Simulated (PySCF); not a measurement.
**A run with a changed setting**

The sound run of Lu(NCS)3 (singlet in the valence; each metal's 4f electrons, 14 of them, lie in its core potential, out of spins and levels) uses PySCF 2.14.0, RKS B3LYP, Lu lcecp-1-SVP with ECP60, N def2-SVP, C def2-SVP, S def2-SVP; non-relativistic Hamiltonian with scalar-relativistic core potentials where named; density fitting; no spin-orbit coupling, grid (50, 194), threshold 1e-8 and 55 cycles at the relaxed geometry. This run, with dm0 from free metal ions and neutral atoms, differs:

```python
mol = gto.M(atom='''
Lu    -0.00000     0.00000     0.00000
N      2.13671    -0.00001    -0.00000
C      3.34444    -0.00002    -0.00000
S      4.92622    -0.00003    -0.00000
N     -1.06834     1.85045     0.00000
C     -1.67220     2.89638     0.00000
S     -2.46308     4.26625     0.00000
N     -1.06837    -1.85043    -0.00000
C     -1.67224    -2.89636    -0.00000
S     -2.46314    -4.26621    -0.00000''',
    basis={'Lu': 'lcecp-1-SVP', 'N': 'def2-SVP', 'C': 'def2-SVP', 'S': 'def2-SVP'},
    ecp={'Lu': 'lcecp-1-SVP'},
    charge=0, spin=0)
mf = dft.RKS(mol, xc='B3LYP')
mf.grids.atom_grid = (15, 26)  # f atoms: unpruned
mf = mf.density_fit()  # fitting sets: Lu AutoAux, N def2-universal-JKFIT, C def2-universal-JKFIT, S def2-universal-JKFIT
mf.conv_tol = 1e-08; mf.max_cycle = 55
mf.kernel(dm0)
mf.nuc_grad_method().kernel()
```

Q: What was changed, and how did it end?

A: The integration grid was changed. It converged in 11 cycles, 4.254 eV from the sound run, largest force component 1.99 eV/Å. These settings are unsound on purpose: the numbers aren't the compound's.
```
init E= -1523.91288230231
cycle= 1 E= -1512.14478912635  delta_E= 11.8  |g|= 1.36  |ddm|=  4.7
cycle= 2 E= -1508.43303410027  delta_E= 3.71  |g|= 3.78  |ddm|= 4.65
cycle= 3 E= -1512.6321157752  delta_E= -4.2  |g|= 0.264  |ddm|= 3.46
cycle= 4 E= -1512.61707905244  delta_E= 0.015  |g|= 0.312  |ddm|= 0.674
cycle= 5 E= -1512.64987209473  delta_E= -0.0328  |g|= 0.0798  |ddm|= 0.445
...
cycle= 9 E= -1512.65175615006  delta_E= -2.17e-06  |g|= 0.000416  |ddm|= 0.00299
cycle= 10 E= -1512.65175619408  delta_E= -4.4e-08  |g|= 0.000159  |ddm|= 0.000503
cycle= 11 E= -1512.65175620065  delta_E= -6.57e-09  |g|= 2.92e-05  |ddm|= 0.000162
Extra cycle  E= -1512.65175619998  delta_E= 6.7e-10  |g|= 5.5e-05  |ddm|= 9.22e-05
converged SCF energy = -1512.65175619998
```

Run from Python with OMP_NUM_THREADS=4; the lines above give its settings. Where DIIS fails, smearing, a level shift and second-order steps follow.
It took 8.6 s on 4 threads of Intel(R) Xeon(R) 6975P-C (Granite Rapids), on a shared host.

An lcecp potential fixes the number of 4f electrons, so in runs with it no electron can move into or out of that shell.
